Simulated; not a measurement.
Task: These are the eigenvalues of the occupied orbitals of an atom or ion with whole-number occupations (eV). All-electron calculation, non-relativistic Kohn-Sham, LB94 model potential, spin-polarised, spherical densities, point nucleus. Program: a radial shooting solver on a logarithmic mesh with Libxc functionals.

orbital  eigenvalue
1s down   -111886.7
1s up     -111882.9
2s up     -26164.32
2s down   -26136.52
2p up     -25750.01
2p down   -25721.34

Which element is it, and in what charge state? The configuration may be excited. Open shells, if any, are filled with parallel spins first.

Result: Z = 93, neptunium, charge +84: Np84+ in [He] 2s2 2p5. The list shows which subshells hold electrons but not how many an open one holds; the 1s level, -4111.8 hartree, gives Z - s = 90.7 by -(Z - s)^2/2, which with screening narrows Z to a few neighbours, and the depths of the outer levels then fix element, charge and occupations together.

Cost: the run behind this took 0.11 s of wall time on one thread (processor not recorded).
